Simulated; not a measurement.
Values are calculated unless marked as measured or tabulated.
All-electron atom: the gallium ion Ga4+ in [Ar] 3d8 4f1 (not the ground configuration). Level of theory: Dirac Kohn-Sham, AM05, spin-unpolarised, spherical densities, point nucleus; open shells are shared between the two j in proportion to 2j + 1 (a radial shooting solver on a logarithmic mesh with Libxc functionals).

X-ray form factor f0, the Fourier transform of the density (f0(0) = 27):

sin(theta)/lambda (1/angstrom)  f0 (electrons)
0.05                                    26.605
0.1                                     25.667
0.15                                    24.567
0.2                                     23.427
0.25                                    22.202
0.3                                     20.871
0.4                                     18.052
0.5                                     15.355
0.6                                     13.020
0.8                                      9.666
1                                        7.745
1.25                                     6.450
1.5                                      5.628
2                                        4.260

The run behind this needed 0.14 s of wall time on one thread (processor not recorded).
